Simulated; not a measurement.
Reactions of `[F][GeH2][SiH3]`.

Program: an electronic-structure code. Geometries: PBE0-D4/def2-TZVP. ΔE: electronic, gas phase. CCSD(T)/CBS adds triple-zeta CCSD(T) − MP2 to the extrapolated MP2 energy (def2 sets, frozen cores). This one scheme is used for every species. DFT in def2-TZVPP. For Ge outer-core shells are correlated without core-valence functions, which leaves a few kJ/mol of doubt a bond. Scalar relativity is left out up to krypton. One conformer a species, not always the lowest.

```json
{"reaction": "`[F][GeH2][SiH3]` + `BC` → `B[CH2][GeH2][SiH3]` + H–F", "CCSD(T)/CBS(def2) (eV)": "0.37"}
{"reaction": "`[F][GeH2][SiH3]` + `O[SiH2][AlH][SiH3]` → `[F][GeH2][SiH2][SiH3]` + `O[SiH2][AlH2]`", "CCSD(T)/CBS(def2) (eV)": "-0.02"}
{"reaction": "`[F][GeH2][SiH3]` + `CBCF` → `F[CH2][GeH]([F])[SiH3]` + `BC`", "CCSD(T)/CBS(def2) (eV)": "0.30"}
{"reaction": "`[F][GeH2][SiH3]` + `BOCCS` → `[SiH3][GeH2][CH2]S` + `BOCF`", "CCSD(T)/CBS(def2) (eV)": "?"}
{"reaction": "`[F][GeH2][SiH3]` + `C=[C]([AlH2])S` → `[F][GeH]([AlH2])[SiH3]` + `C=CS`", "CCSD(T)/CBS(def2) (eV)": "-0.08"}
{"reaction": "`[F][GeH2][SiH3]` + `FCF` → `[F][GeH2][F]` + `FC[SiH3]`", "CCSD(T)/CBS(def2) (eV)": "-0.87"}
{"reaction": "`[F][GeH2][SiH3]` + H₂S → `[SiH3][GeH2][SH]` + H–F", "CCSD(T)/CBS(def2) (eV)": "?"}
{"reaction": "`[F][GeH2][SiH3]` + `COB(F)OC` → `COB(F)O[SiH3]` + `[CH3][GeH2][F]`", "CCSD(T)/CBS(def2) (eV)": "?"}
{"reaction": "`[F][GeH2][SiH3]` → `[F][GeH3]` + `[SiH2]`", "CCSD(T)/CBS(def2) (eV)": "2.59"}
{"reaction": "`[F][GeH2][SiH3]` + `NC(S)O[SiH3]` → `[NH2][GeH]([F])[SiH3]` + `[SiH3]OCS`", "CCSD(T)/CBS(def2) (eV)": "-0.65"}
```

Task: Fill in the missing values. (Estimate.)

Result: The calculation gave: `[F][GeH2][SiH3]` + `BOCCS` → `[SiH3][GeH2][CH2]S` + `BOCF`: +0.97 eV; `[F][GeH2][SiH3]` + H₂S → `[SiH3][GeH2][SH]` + H–F: 0.00 eV; `[F][GeH2][SiH3]` + `COB(F)OC` → `COB(F)O[SiH3]` + `[CH3][GeH2][F]`: -1.80 eV.

Largest T1 diagnostic: 0.014, for `[SiH2]`.

Wall-clock times of runs on species here (2 to 13 atoms): PBE0-D4/def2-TZVPP single point (28 runs), 0.15 to 6.5 s each; PBE0-D4/def2-TZVP vibrational analysis (21 runs), 0.9 s to 4.1 min each. They ran on 2 to 4 threads of various AMD EPYC, Arm Neoverse and Intel Xeon processors (where recorded). Some hosts were shared with other jobs. The program was a development build.
